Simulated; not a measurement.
Ac4+, 85 electrons, occupied as [Xe] 4f14 5d9.5 6s2 6p5 5f0.5 (fractional occupations, a model configuration). Method: scalar-relativistic Kohn-Sham, TASK exchange with Perdew-Wang LDA correlation, spin-polarised, spherical densities, finite nucleus; open shells are filled with parallel spins first (spin-orbit coupling, left out, can overturn this in heavy ions); meta-GGA in the generalised Kohn-Sham scheme; Fermi nuclear charge, rms radius 5.6697 fm; computed with a radial shooting solver on a logarithmic mesh with Libxc functionals.

X-ray form factor f0, the Fourier transform of the density (f0(0) = 85):

sin(theta)/lambda (1/angstrom),f0 (electrons)
0.05,84.152
0.1,81.781
0.15,78.326
0.2,74.323
0.25,70.225
0.3,66.316
0.4,59.431
0.5,53.617
0.6,48.547
0.8,40.204
1,33.862
1.25,27.736
1.5,22.936
2,16.782

Timing: the run behind this needed 0.34 s on one thread (processor not recorded).
